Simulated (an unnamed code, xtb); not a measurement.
One start, two levels: Ta(O)F2 (intended: SMILES [O]=[Ta]([F])[F]), all coordinates scaled by 1.25.

```xyz
4

Ta    -0.0059    -0.0181     0.0321
O      0.3999     1.0615    -1.7909
F      1.1675     0.6401     1.8705
F     -1.5614    -1.6836    -0.1116
```
Charge 0, spin multiplicity 2.

With GFN2-xTB (xtb) the first stationary point (minimum) lies 48.6 kcal/mol below the start; the intended bonds are there; point group C2v.

Q: What does PBE0/def2-TZVP with def2 ECPs, unrestricted as run in the unnamed code give from the same start?

A: The same connectivity: the first stationary point (very flat minimum (lowest mode 10 cm⁻¹; its symmetry is not resolved)) lies 134.8 kcal/mol below the start; the intended bonds are there; point group C2v.
Bonds (Å): Ta1–O2 1.709, Ta1–F3 1.881, Ta1–F4 1.881; angles (°): O2–Ta1–F3 113.9, O2–Ta1–F4 113.9, F3–Ta1–F4 132.2. Spin–orbit coupling is left out, which matters for heavy atoms. The multiplicity was held at 2; other spin states were not compared, and one may lie lower.
GFN2-xTB: This xTB method has no spin polarisation; the multiplicity only sets the occupations.
PBE0: <S²> = 0.76. Bonds are judged by distance (1.2 times the sum of covalent radii, 1.32 for bridging hydrogen, 1.5 where pieces are held stiffly; atoms across a flat four-ring of two O, N, S or halogen bridges, and doubly bridged s-block atoms, are not joined).
